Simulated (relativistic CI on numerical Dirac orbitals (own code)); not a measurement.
One change at a time: Mc¹¹¹⁺

Base calculation: Dirac-Coulomb-Breit CI, KLI orbitals optimised for each configuration, model QED, unscaled Slater integrals.

CI space (outside the closed core 1s2): 2s2, 2s.2p, 2p2, 2p.3s, 2s.3s, 2p.3p, 2s.3p, 2s.3d, 2s.4s, 2s.4p, 2s.4d, 2s.4f, 3s2, 3s.3p, 3p2. Levels of other configurations are missing.

Variants: (1) configuration mixing switched off; (2) Breit term removed. Shifts of the energy above 2s2 1S_0, in eV, for the lowest level and the first level of each name with at least 55 % of one term (blank where a level changes its place among those of its configuration and J or its character, or is not in the variant):

```
      Level     Base   Δ(1)    Δ(2)
   2s2 1S_0      0.0    0.0     0.0
2s.2p 3P°_0    240.4  -20.2  -102.7
2s.2p 3P°_1    276.0  -20.4   -66.9
   2p2 3P_0    768.3  -38.7  -215.2
2s.2p 3P°_2  13693.5  -22.2   +61.9
2s.2p 1P°_1  13872.1  -21.9   +40.8
   2p2 3P_1  14094.7  -21.6   -56.3
   2p2 1D_2  14100.9  -21.4   -23.6
   2p2 3P_2  27624.8  -22.1   +88.4
   2p2 1S_0  27755.8  -23.2   +49.8
 2s.3s 3S_1  34318.2  -21.6   +85.6
 2s.3s 1S_0  34407.8  -14.9   +73.2
2s.3p 3P°_1  34428.1  -16.5   +61.1
2s.3p 3P°_0  34443.8  -22.1   +47.4
2p.3s 3P°_0  34615.7  -23.4   -18.7
2p.3s 3P°_1  34619.2  -28.4    -4.3
 2p.3p 3D_1  34638.6  -22.6   -27.0
 2p.3p 3P_0  34797.1  -31.7   -49.0
2s.3p 3P°_2  38434.7  -22.4   +92.2
2s.3p 1P°_1  38452.0  -22.6   +89.1
 2s.3d 3D_2  38483.2  -21.3  +108.5
 2s.3d 3D_1  38484.8  -22.1   +95.8
```

At this charge energies of transitions that change n are usually good to better than 1 %, and those within a shell (Δn = 0) to a few per cent.

Ionisation energy from the two ground configurations alone: base 58610.2 eV; Breit term removed 58716.3 eV.

LS names give the leading component of a level, which can be under half, so a name can repeat, a term be missing and a line seem to break the LS rules.

Cost: 3 timed runs behind this took 0.33 to 1.4 s of wall time each, on one thread (processor not recorded).
